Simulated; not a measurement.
Reactions of `CC(C)[O][MgH]`.

Computed with an electronic-structure code on PBE0-D4/def2-TZVP structures; ΔE is electronic, products minus reactants. CCSD(T)/CBS is the MP2 limit (def2-TZVPP, def2-QZVPP) plus CCSD(T) − MP2 in def2-TZVPP, frozen cores. This one scheme is used for every species. def2 core potentials past Kr. For Mg, Sn, Ti outer-core shells are correlated without core-valence functions, which leaves a few kJ/mol of doubt a bond. Scalar relativity is left out up to krypton. One conformer a species, not always the lowest.

Task: Order these by ΔE at CCSD(T)/CBS, lowest first. (An estimate is asked.)
A. `CC(C)[O][MgH]` + `C[CH2][AlH2]` → `C[CH2][MgH]` + `CC(C)[O][AlH2]`
B. `CC(C)[O][MgH]` + `BN([SiH3])[SiH3]` → `[MgH][N]([SiH3])[SiH3]` + `BOC(C)C`
C. `CC(C)[O][MgH]` + `C[N](C)[Sn][F]` → `C[N](C)[MgH]` + `CC(C)[O][Sn][F]`
D. `CC(C)[O][MgH]` + `[OH][Ti]([OH])([OH])[SH]` → `[MgH][SH]` + `CC(C)[O][Ti]([OH])([OH])[OH]`
E. `CC(C)[O][MgH]` + `CC(C)O[SiH]` → `CC(C)[O][Mg][O]C(C)C` + `[SiH2]`
F. `CC(C)[O][MgH]` + `CCl` → `[MgH][Cl]` + `COC(C)C`
G. `CC(C)[O][MgH]` + `[OH][Sn][Cl]` → `CC(C)[O][Sn][Cl]` + `[OH][MgH]`

Result: F (-0.61 eV), D (-0.51 eV), G (-0.10 eV), B (-0.02 eV), A (+0.09 eV), E (+0.24 eV), C (+0.61 eV).

Largest T1 diagnostic: 0.025, for `[OH][Ti]([OH])([OH])[SH]`.

Wall times of runs on species here (3 to 23 atoms): PBE0-D4/def2-TZVPP single point (22 runs), 0.25 to 8 s each on 2 to 4 threads, plus one NVIDIA H100 GPU for 4 of the runs; PBE0-D4/def2-TZVP vibrational analysis (18 runs), 0.9 s to 4.1 min each on 2 to 4 threads. They ran on various AMD EPYC, Arm Neoverse and Intel Xeon processors (where recorded). Some hosts and some GPUs were shared, and the program was a development build.
